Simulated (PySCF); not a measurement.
## In(CNMe)H3: computed shieldings and shifts

In(CNMe)H3, C2H6InN, point group C3v.

Geometry:
```tsv
atom	x (Å)	y (Å)	z (Å)
In1	0.000	0.006	-2.641
C2	-0.005	0.000	-0.229
N3	-0.001	-0.002	0.933
C4	0.001	-0.005	2.341
H5	-1.033	-0.016	2.713
H6	0.510	0.895	2.712
H7	0.528	-0.897	2.709
H8	1.730	0.007	-2.838
H9	-0.866	1.502	-2.846
H10	-0.863	-1.491	-2.854
```

GIAO calculations in PySCF 2.14.0 with density-fitted response routines on the PBE0-D3(BJ)/def2-SVP structure: isolated species, scalar relativity only through the core potential, equivalent atoms averaged; basis pcSseg-1 (def2-TZVP on In).

(1) Give the isotropic shieldings (ppm) with KT2, PBE0.

(2) And the chemical shifts, against references computed in the same way?

(3) Which part of the shielding of N3 depends on the functional?

Results:

(1) 
| atoms | environment | KT2 | PBE0 |
| --- | --- | --- | --- |
| N3 | nitrogen bonded to 2 C | 90.5 | 80.3 |
| C2 | carbon bonded to In, N | 37.0 | 22.0 |
| C4 | carbon bonded to N, 3 H | 156.3 | 158.3 |
| H8/H9/H10 | hydrogen on a In bonded to C | 26.47 | 26.74 |
| H5/H6/H7 | hydrogen on a carbon bonded to N | 27.80 | 27.97 |
| HOMO–LUMO gap (eV) | – | 4.42 | 6.49 |

(2) 
```csv
atoms,"nucleus, reference",KT2,PBE0
N3,"15N, NH3",173.8,185.4
C2,"13C, TMS",146.3,162.4
C4,"13C, TMS",26.9,26.1
H8/H9/H10,"1H, TMS",4.71,4.53
H5/H6/H7,"1H, TMS",3.38,3.30
```

(3) Diamagnetic: KT2 337, PBE0 338 ppm; paramagnetic: KT2 -246, PBE0 -257 ppm. The diamagnetic part, set mainly by inner electrons, hardly moves; the paramagnetic part goes with low-lying magnetically allowed excitations and carries the spread.

In is described by an effective core potential, so it has no shielding of its own here; spin–orbit effects on the atoms bonded to it, which can be large, are absent, and the values of these neighbours are rough. Experimental scales use liquid or dissolved standards, which lie at an offset from isolated NH3 (liquid NH3: subtract about 20 ppm). Unscaled 15N shifts of sp2 nitrogen come out 20 to 40 ppm too high even then.

Wall times with 10 atoms in the input: PBE0/pcSseg-1 In:def2-TZVP NMR shielding, 15 s; KT2/pcSseg-1 In:def2-TZVP NMR shielding, 25 s. They ran on one thread (processor not recorded). The times give a sense of scale, and aren't a controlled comparison.
